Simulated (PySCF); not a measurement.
## No⁷¹⁺: ionisation energy

No⁷¹⁺ [Ar] 3d10 4s2 4p1 [4p1/2^1, M_J = 1/2] → No⁷²⁺ [Ar] 3d10 4s2, as a difference of total energies. All numbers are calculated (PySCF 2.14, the two-component X2C-1e Hamiltonian, in an even-tempered Gaussian basis (15 s from 15 bohr⁻², ratio 2.8; 14 p from 19 bohr⁻², ratio 2.8; 8 d from 34 bohr⁻², ratio 2.8; 4 f from 76 bohr⁻², ratio 3)). Correlated levels: [Ne] frozen; the 66 highest virtual spinors dropped. "Screened" scales the spin-orbit matrix elements by Boettger's factors to mimic the two-electron term; Breit and QED terms are absent.

```tsv
method	ionisation energy (eV)
GHF (spin-free)	5423.7
GMP2 (spin-free)	5424.5
GHF (screened spin-orbit)	5835.6
GMP2 (screened spin-orbit)	5836.1
```

Breit and QED terms and the two-electron picture change are absent.

The spin-free rows lack the spin-orbit shift.

For comparison: 5850 ± 60 eV (theoretical estimate listed by NIST; NIST Atomic Spectra Database, ionization energies).
